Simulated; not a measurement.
The gradient vanishes at this geometry of [InH(NH2)]+ (point group C2v).

```xyz
5

In     1.0437     0.0000    -0.1125
H      2.6878     0.0000    -0.2890
N     -0.8780     0.0000     0.0944
H     -1.5183     0.0000    -0.6960
H     -1.3351     0.0000     1.0032
```
Charge +1, spin multiplicity 1.

Task: A frequency calculation with PBE/def2-TZVP with def2 ECPs, restricted follows. What does it show?

Result: First-order saddle, 330i cm⁻¹. Harmonic wavenumbers (cm⁻¹): 330i, 460, 488, 694, 752, 1479 (the lowest ones). The lowest imaginary mode moves mainly H4, H5, H2. Stepping along it and relaxing lowers the energy by 2.65 kJ/mol: the bonds are kept, in a shape that is bent, 171° (that point against this one: sorted bond angles differing by up to 9°), and the point group is then Cs (minimum).
